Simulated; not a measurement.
`CN([SiH2]Cl)[SiH2]Cl` + `[SH][GeH2][Cl]` → `Cl[SiH2][S][GeH2][Cl]` + `CN[SiH2]Cl`  (ligand exchange at the Si–N bond)

Gas-phase electronic energies from the program, PBE0-D4/def2-TZVP geometries. CCSD(T)/CBS is the MP2 limit (def2-TZVPP, def2-QZVPP) plus CCSD(T) − MP2 in def2-TZVPP, frozen cores. For Ge outer-core shells are correlated without core-valence functions, which leaves a few kJ/mol of doubt a bond. Scalar relativity is left out up to krypton. Each species was taken in one conformer, which may not be the lowest.

```csv
level,ΔE (kJ/mol)
MP2/def2-TZVPP,0.0
CCSD(T)/def2-TZVPP,3.3
```

(1) What does CCSD(T)/CBS give? (Estimate.)

Largest T1 diagnostic among the species: 0.010.

## Answers

(1) The program gave: -1.5 kJ/mol. The listed levels differ from it by 1.5, 4.8 kJ/mol.

CCSD(T)/CBS has its own doubt, a few kJ/mol and more with outer-core shells, so smaller differences from it don't rank the levels.

Wall times of runs on species here: PBE0-D4/def2-TZVP vibrational analysis (2 runs), 61 s to 2.5 min each. They ran on 2 threads (processor not recorded). Development build of the program.
